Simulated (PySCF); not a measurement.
Run record: excited-state job, `FC(F)(F)C#CC(F)(F)F` (CF3C≡CCF3).

Method: TDDFT wB97X-D/def2-SVPD, vertical, gas phase, core orbitals frozen in the response (PySCF 2.14.0, density-fitted response routines). Geometry: PBE0-D3(BJ)/def2-SVP. The input is one job of a driver script: a line of settings, then coordinates in Å.

Input:
```
{"job": {"kind": "uv", "xc": "wB97X-D", "basis": "def2-SVPD", "ip": true}, "charge": 0, "multiplicity": 1}
F      2.761531     0.072902     0.612045
C      1.886140     0.862464    -0.001162
F      2.309883     1.070393    -1.243314
F      1.861949     2.030422     0.632198
C      0.546216     0.247300    -0.004738
C     -0.549328    -0.254124    -0.004135
C     -1.892965    -0.861033     0.000097
F     -2.751200    -0.098511    -0.668732
F     -1.868151    -2.060717    -0.570215
F     -2.339211    -0.999717     1.243978
```

Output:
```
coarse grid: 10864 points
cycle   1  E = -750.2525027517  dE =  2.092e+00  |g| = 1.292e+00  |ddm| = 4.968e+00
cycle   2  E = -750.2396719480  dE =  1.283e-02  |g| = 1.445e+00  |ddm| = 3.551e+00
cycle   3  E = -750.5651877177  dE = -3.255e-01  |g| = 8.871e-02  |ddm| = 2.234e+00
cycle   4  E = -750.5664538235  dE = -1.266e-03  |g| = 2.510e-02  |ddm| = 1.792e-01
cycle   5  E = -750.5665994479  dE = -1.456e-04  |g| = 3.990e-03  |ddm| = 8.604e-02
cycle   6  E = -750.5666041333  dE = -4.685e-06  |g| = 9.301e-04  |ddm| = 1.688e-02
final grid: 114456 points
cycle   7  E = -750.6604406840  dE = -1.920e-04  |g| = 9.837e-03  |ddm| = 3.564e-01
cycle   8  E = -750.6604446312  dE = -3.947e-06  |g| = 9.988e-03  |ddm| = 3.778e-02
cycle   9  E = -750.6604584122  dE = -1.378e-05  |g| = 7.665e-04  |ddm| = 7.800e-03
cycle  10  E = -750.6604585260  dE = -1.138e-07  |g| = 3.858e-04  |ddm| = 3.414e-03
cycle  11  E = -750.6604585508  dE = -2.485e-08  |g| = 1.425e-04  |ddm| = 9.591e-04
cycle  12  E = -750.6604585552  dE = -4.378e-09  |g| = 3.696e-05  |ddm| = 2.941e-04
cycle  13  E = -750.6604585556  dE = -3.374e-10  |g| = 8.501e-06  |ddm| = 9.839e-05
converged SCF energy = -750.6604585556

Static polarisability (au): isotropic 52.229, principal 42.909 42.914 70.863

Singlet excitations
state   eV       nm        f      main configurations
  1   6.3404    195.5   0.00000   H->L 0.47, H-1->L+1 0.46
  2   6.6203    187.3   0.00014   H->L+1 0.33, H-1->L 0.33, H-1->L+1 0.16
  3   6.6212    187.3   0.00014   H-1->L+1 0.34, H->L 0.33, H-1->L 0.16
  4   9.3883    132.1   0.07782   H->L+2 0.88, H->L+4 0.09
  5   9.3891    132.1   0.07784   H-1->L+2 0.88, H-1->L+4 0.09
  6  10.0099    123.9   1.51455   H->L+1 0.43, H-1->L 0.43
  7  10.2848    120.6   0.00006   H-2->L+1 0.49, H-2->L 0.42
  8  10.2867    120.5   0.00001   H-2->L 0.49, H-2->L+1 0.42
  9  10.6574    116.3   0.00550   H-3->L 0.92
 10  10.6594    116.3   0.00545   H-3->L+1 0.92

Triplet excitations (Tamm-Dancoff, eV): 5.1577 5.7536 5.7547 6.3744
Vertical ionisation energy (delta-SCF) = 12.4847 eV
```

The SCF starts on a coarse grid where the log names one; the energy can jump when the final grid takes over, and dE then counts from the start density on the new grid. H and L stand for HOMO and LUMO; the number after each pair is its weight.

Problem. Give the mean polarisability as a volume in Å³, and the ratio of the largest to the smallest principal value.

Solution. 52.229 au × 0.148185 = 7.74 Å³; 70.863/42.909 = 1.65.

Problem. Which computed singlet has the largest oscillator strength, and what do all of them sum to?

Solution. State 6 at 10.01 eV (124 nm), f = 1.515; the 10 states sum to 1.682.

Main results: HOMO -11.94 eV, LUMO 0.56 eV; lowest singlet 6.34 eV; lowest triplet 5.16 eV (Tamm–Dancoff); mean polarisability 52.2 au.

Problem. Estimate the wall time. Hardware: an x86-64 server with one thread, on a shared host.

Solution. About 80 s.
Labels such as C1 count atoms from 1, the log's own numbers from 0.

Note: wB97X-D ran without an empirical dispersion term, which enters the total energy and its gradient alone.

Time and hardware: the TDDFT wB97X-D/def2-SVPD run behind this (10 atoms in its input) took 80 s on one thread (processor not recorded).
